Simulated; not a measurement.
Values are calculated unless marked as measured or tabulated.
Species: Bk XXVI. Configuration: [Xe] 4f14 5d4.

Code: a radial shooting solver on a logarithmic mesh with Libxc functionals. Model: scalar-relativistic Kohn-Sham, LDA (Slater exchange, VWN5 correlation), spin-polarised, spherical densities, finite nucleus; open shells are filled with parallel spins first (spin-orbit coupling, left out, can overturn this in heavy ions); Fermi nuclear charge, rms radius 5.82 fm (estimated from 0.836 A^(1/3) + 0.57 fm).

Energy parts (eV):
| part | energy |
|---|---|
| total | -865169.96 |
| kinetic | 1041378.32 |
| electron-nucleus | -2165596.52 |
| Hartree | 272072.47 |
| exchange-correlation | -13024.24 |

Orbitals (lengths in bohr, moments of r in powers of bohr; r(90%) holds 90 % of the orbital's charge):
orbital  occ.  eigenvalue (eV)      <r>  r(90%)       <r^4>      <r^2>
1s up       1        -132606.2  0.01261  0.0235   1.474e-07  0.0002250
1s down     1        -132606.2  0.01261  0.0235   1.474e-07  0.0002250
2s up       1        -25833.73  0.05287  0.0828  0.00001963   0.003336
2s down     1        -25832.48  0.05287  0.0828  0.00001963   0.003336
2p up       3        -21179.90  0.05000  0.0819  0.00001887   0.003069
2p down     3        -21178.78  0.05000  0.0819  0.00001887   0.003069
3s up       1        -7102.791   0.1365   0.201   0.0006890    0.02136
3s down     1        -7102.081   0.1365   0.201   0.0006889    0.02136
3p up       3        -5826.094   0.1419   0.212   0.0008547    0.02338
3p down     3        -5825.351   0.1419   0.212   0.0008546    0.02338
3d up       5        -4805.105   0.1294   0.200   0.0006633    0.01954
3d down     5        -4804.091   0.1294   0.200   0.0006633    0.01954
4s up       1        -2317.115   0.2930   0.419     0.01336    0.09683
4s down     1        -2315.879   0.2930   0.419     0.01335    0.09681
4p up       3        -1898.463   0.3173   0.457     0.01889     0.1142
4p down     3        -1897.207   0.3172   0.457     0.01885     0.1141
4d up       5        -1508.761   0.3272   0.482     0.02294     0.1229
4d down     5        -1507.302   0.3269   0.482     0.02285     0.1227
4f up       7        -1108.767   0.3163   0.485     0.02302     0.1160
4f down     7        -1107.276   0.3159   0.484     0.02283     0.1156
5s up       1        -971.4717   0.5783   0.809      0.1894     0.3726
5s down     1        -966.1744   0.5771   0.807      0.1882     0.3712
5p up       3        -827.2453   0.6366   0.893      0.2805     0.4525
5p down     3        -821.3170   0.6357   0.892      0.2797     0.4515
5d up       4        -680.8451   0.6948   0.984      0.4091     0.5421
5d down     0        -674.7070   0.6946   0.985      0.4101     0.5421

The highest occupied level is 5d up at -680.85 eV. The density falls to 0.001 e/bohr^3 at r = 1.58 bohr. Summed over all electrons, <r^2> = 9.756 bohr^2, which gives a Langevin (diamagnetic) susceptibility term of -7.73 x 10^-6 cm^3/mol. The electron density at the nucleus is 1.05e+07 e/bohr^3 (large components only). Spin moment in Bohr magnetons: 4. The spin density at the nucleus is -127.5 e/bohr^3 (1s -7.0, 2s -28.9, 3s 1.0, 4s 12.5, 5s -105.1).

The calculation behind this needed 0.3 s of wall time on one thread (processor not recorded).
